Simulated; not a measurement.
Bh+, 106 electrons, occupied as [Rn] 5f14 6d4 7s2.

All-electron calculation, Dirac Kohn-Sham, PW91, spin-unpolarised, spherical densities, point nucleus; open shells fill j = l - 1/2 first. Program: a radial shooting solver on a logarithmic mesh with Libxc functionals.

Energy parts (eV):
part                       energy
total                 -1139832.28
kinetic                1575286.06
electron-nucleus      -3108977.58
Hartree                 411413.55
exchange-correlation    -17554.31

Orbitals (lengths in bohr, moments of r in powers of bohr; <r^-3> diverges for s and p1/2; r(90%) holds 90 % of the orbital's charge):
| orbital | occ. | eigenvalue (eV) | <r^2> | <r^-3> | r(90%) | small-component weight |
|---|---|---|---|---|---|---|
| 1s1/2 | 2 | -170185.4 | 0.0001634 | - | 0.0201 | 1.85e-01 |
| 2s1/2 | 2 | -33829.47 | 0.002345 | - | 0.0703 | 4.51e-02 |
| 2p1/2 | 2 | -32729.71 | 0.001551 | - | 0.0599 | 4.52e-02 |
| 2p3/2 | 4 | -24307.46 | 0.002705 | 62080 | 0.0767 | 3.52e-02 |
| 3s1/2 | 2 | -8940.851 | 0.01541 | - | 0.171 | 1.58e-02 |
| 3p1/2 | 2 | -8450.640 | 0.01362 | - | 0.164 | 1.57e-02 |
| 3p3/2 | 4 | -6434.633 | 0.01962 | 16500 | 0.195 | 1.27e-02 |
| 3d3/2 | 4 | -5725.709 | 0.01444 | 2979 | 0.173 | 1.26e-02 |
| 3d5/2 | 6 | -5363.503 | 0.01597 | 2063 | 0.181 | 1.20e-02 |
| 4s1/2 | 2 | -2486.112 | 0.06965 | - | 0.356 | 6.04e-03 |
| 4p1/2 | 2 | -2257.905 | 0.06828 | - | 0.355 | 5.93e-03 |
| 4p3/2 | 4 | -1694.288 | 0.09297 | 4725 | 0.412 | 4.79e-03 |
| 4d3/2 | 4 | -1354.496 | 0.08908 | 827.0 | 0.411 | 4.56e-03 |
| 4d5/2 | 6 | -1259.661 | 0.09626 | 553.3 | 0.426 | 4.31e-03 |
| 4f5/2 | 6 | -812.4719 | 0.08409 | 148.0 | 0.412 | 3.97e-03 |
| 4f7/2 | 8 | -785.1369 | 0.08730 | 135.2 | 0.419 | 3.86e-03 |
| 5s1/2 | 2 | -615.8398 | 0.2753 | - | 0.698 | 2.21e-03 |
| 5p1/2 | 2 | -518.4346 | 0.2898 | - | 0.721 | 2.09e-03 |
| 5p3/2 | 4 | -363.4613 | 0.3936 | 1290 | 0.840 | 1.64e-03 |
| 5d3/2 | 4 | -226.0354 | 0.4570 | 199.6 | 0.918 | 1.40e-03 |
| 5d5/2 | 6 | -203.7026 | 0.4963 | 130.5 | 0.957 | 1.31e-03 |
| 6s1/2 | 2 | -106.0678 | 1.236 | - | 1.49 | 5.93e-04 |
| 6p1/2 | 2 | -74.2543 | 1.474 | - | 1.64 | 4.97e-04 |
| 6p3/2 | 4 | -46.4588 | 2.208 | 213.1 | 2.02 | 3.32e-04 |
| 5f5/2 | 6 | -46.3569 | 0.7977 | 23.04 | 1.26 | 8.55e-04 |
| 5f7/2 | 8 | -42.2764 | 0.8431 | 20.53 | 1.30 | 8.17e-04 |
| 7s1/2 | 2 | -14.7784 | 8.234 | - | 3.92 | 8.60e-05 |
| 6d3/2 | 4 | -13.6019 | 4.636 | 16.97 | 3.05 | 1.59e-04 |
| 6d5/2 | 0 | -11.8012 | 5.384 | 10.14 | 3.29 | 1.36e-04 |
| 7p1/2 | 0 | -8.9176 | 12.62 | - | 4.93 | 5.44e-05 |
| 7p3/2 | 0 | -6.4773 | 19.31 | 18.61 | 6.05 | 3.51e-05 |

The highest occupied level is 6d3/2 at -13.602 eV. Summed over all electrons, <r^2> = 71.40 bohr^2, which gives a Langevin (diamagnetic) susceptibility term of -56.5 x 10^-6 cm^3/mol. For comparison, the ionisation energy in NIST's Atomic Spectra Database is 17.5 eV (semi-empirical). In exact Kohn-Sham theory the highest level is minus the ionisation energy, but local and semilocal functionals leave it too shallow, through self-interaction and a potential that decays too fast; potentials with the right tail come closer. The density falls to 0.001 e/bohr^3 at r = 4.36 bohr.

Beside tabulated values, note that spin-unpolarised runs miss the spin-polarisation part of the exchange energy of open shells.

The calculation behind this took 0.35 s (wall time) on one thread (processor not recorded).
